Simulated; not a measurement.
Species: Ac I. Configuration: [Rn] 6d2 7s1 (not the ground configuration). Calculated with a radial shooting solver on a logarithmic mesh with Libxc functionals: scalar-relativistic Kohn-Sham, r2SCAN, spin-polarised, spherical densities, finite nucleus; open shells are filled with parallel spins first (spin-orbit coupling, left out, can overturn this in heavy ions); meta-GGA in the generalised Kohn-Sham scheme; Fermi nuclear charge, rms radius 5.6697 fm.

X-ray form factor f0, the Fourier transform of the density (f0(0) = 89):

sin(theta)/lambda (1/angstrom)  f0 (electrons)
0.05                                    87.200
0.1                                     83.169
0.15                                    78.674
0.2                                     74.291
0.25                                    70.141
0.3                                     66.290
0.4                                     59.509
0.5                                     53.681
0.6                                     48.555
0.8                                     40.166
1                                       33.847
1.25                                    27.740
1.5                                     22.938
2                                       16.776

The run behind this took 0.22 s of wall time on one thread (processor not recorded).
